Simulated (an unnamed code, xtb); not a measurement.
One start, two levels: Ga2(mu-F)2H2F2, fluorine-bridged with terminal hydrogens (intended: bonds 6 F–Ga, 2 Ga–H), bond Ga2-H3 stretched by 1.4 A.

```xyz
8

Ga     1.2130     0.9549    -0.5555
Ga    -0.9155    -1.0970     0.4248
H     -3.3542     0.0857     1.4250
F      0.8138     2.6216    -0.3715
F     -0.3269    -0.0830    -1.2054
H      2.4851     0.3776    -1.0700
F      0.6416    -0.0818     1.0533
F     -0.5569    -2.7782     0.2992
```
Charge 0, spin multiplicity 1.

With GFN2-xTB as run in xtb the first stationary point (minimum) lies 54.6 kcal/mol below the start; the intended bonds are there; point group C2h.

Q: What does B3LYP (VWN5)/def2-TZVP, restricted (unnamed code) give from the same start?

A: The same connectivity: the first stationary point (minimum) lies 81.7 kcal/mol below the start; the intended bonds are there; point group C2h.
Distances (Å): Ga1–F4 1.751, Ga1–F5 1.938, Ga1–H6 1.534, Ga1–F7 1.938, Ga2–H3 1.534, Ga2–F5 1.938, Ga2–F7 1.938, Ga2–F8 1.751; angles (°): F4–Ga1–F5 103.5, F4–Ga1–H6 129.1, F4–Ga1–F7 103.5, F5–Ga1–H6 115.0, F5–Ga1–F7 79.2, H6–Ga1–F7 115.0, H3–Ga2–F5 115.0, H3–Ga2–F7 115.0, H3–Ga2–F8 129.1, F5–Ga2–F7 79.2, F5–Ga2–F8 103.5, F7–Ga2–F8 103.5, Ga1–F5–Ga2 100.8, Ga1–F7–Ga2 100.8.  Bonds are judged by distance (1.2 times the sum of covalent radii, 1.32 for bridging hydrogen, 1.5 where pieces are held stiffly; atoms across a flat four-ring of two O, N, S or halogen bridges, and doubly bridged s-block atoms, are not joined).
